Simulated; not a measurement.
**CH7SbSi: structure from calculated spectroscopic constants**

These gas-phase data were calculated for one isomer of CH7SbSi at PBE0-D4/def2-SVP (harmonic, unscaled wavenumbers; equilibrium rotational constants with average atomic masses):

- rotational constants: 6.572, 2.645, 1.998 GHz
- all wavenumbers above 1500 cm⁻¹: 3204, 3192, 3075, 2230, 2224, 2210, 1944

Candidates:

(1) `[CH3][SbH][SiH3]`, a singlet
(2) `C[SiH2][SbH2]`, a singlet
(3) `[SiH3][CH2][SbH2]`, a singlet

Task: Assign the data to one candidate and say why.

Result: Candidate (1). 3 modes lie between 2000 and 2380 cm⁻¹, one for each Si–H bond, while (2) has 2. 3 modes lie between 2750 and 3290 cm⁻¹, one for each C–H bond, while (3) has 2.

The same quantities for all candidates:

```
     rotational constants (GHz)               wavenumbers above 1500 cm⁻¹  E above the lowest, PBE0-D4/def2-SVP (kcal/mol)
(1)         6.572, 2.645, 1.998  3204, 3192, 3075, 2230, 2224, 2210, 1944                                              7.6
(2)         12.82, 1.667, 1.543  3173, 3165, 3059, 2214, 2208, 1955, 1948                                              0.0
(3)         16.65, 1.544, 1.476  3155, 3084, 2232, 2229, 2206, 1954, 1947                                             16.0
```

Harmonic stretches to hydrogen usually lie a few per cent above observed fundamentals. Each candidate is one conformer. Atoms past krypton carry core potentials. Programs: an electronic-structure code.

Time and hardware: 6 timed runs behind this (inputs of 10 atoms) needed 8.7 to 62 s of wall time each (median 35 s), on 2 threads of Intel Xeon 6975P-C (Granite Rapids). Launch command: `dft run input.yaml --threads 2 --pin off --max-ram 5220MiB --events-out events.jsonl --progress --plain --runs-dir runs`. The hosts were shared, and the program was a development build.
